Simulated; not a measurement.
All-electron atom: As2+ in [Ar] 3d10 4s2 4p1. Calculated with a radial shooting solver on a logarithmic mesh with Libxc functionals: Dirac Kohn-Sham, PBE, spin-unpolarised, spherical densities, point nucleus; open shells fill j = l - 1/2 first.

Spin-orbit splittings of the eigenvalues, e(l+1/2) - e(l-1/2), with zeta = 2 splitting/(2l+1) and mean radii in bohr:

shell  occ.  splitting (eV)  zeta (eV)  <r> j=l-1/2  <r> j=l+1/2
2p        6           36.57      24.38       0.1746       0.1783
3p        6           5.025      3.350       0.6098       0.6204
3d       10          0.7312     0.2925       0.6726       0.6772
4p        1          0.4005     0.2670        2.127        2.157
4d        0         0.02775    0.01110        3.419        3.429

Run time: the run behind this took 0.16 s (wall time) on one thread of Arm Neoverse N1. The host was shared with other jobs.
